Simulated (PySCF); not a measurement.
## How methods differ on the ionisation energy of Lr⁹⁰⁺

Lr⁹⁰⁺ [Ne] 3s2 3p1 (2P) → Lr⁹¹⁺ [Ne] 3s2 (1S), as a difference of total energies. All numbers are calculated (PySCF 2.14, scalar relativity by spin-free X2C-1e, in an even-tempered Gaussian basis (16 s from 36 bohr⁻², ratio 2.5; 13 p from 46 bohr⁻², ratio 2.5; 4 d from 170 bohr⁻², ratio 2.7; 4 f from 260 bohr⁻², ratio 2.7)). Correlated levels: outer shells: 1s2 frozen; virtual orbitals above 40 to 60 times the deepest correlated orbital energy dropped. The calculations carry no spin-orbit coupling.

| method | ionisation energy (eV) |
| --- | --- |
| UHF | 14208.0 |
| LDA | 14208.2 |
| PBE | 14211.9 |
| PBE0 | 14211.2 |
| r2SCAN | 14211.5 |
| B97-3 | 14209.9 |
| BLYP | 14213.8 |
| MP2 (outer shells) | 14208.9 |
| SCS-MP2 (outer shells) | 14208.8 |

A first-order spin-orbit estimate (lowest level to lowest level, LS coupling) adds 1074.0 eV.

Breit and QED terms and the two-electron picture change are absent.

First order in ζ underestimates the shift of j = l − 1/2 levels at high Z.

For comparison: 15600 ± 300 eV (theoretical estimate listed by NIST; NIST Atomic Spectra Database, ionization energies).
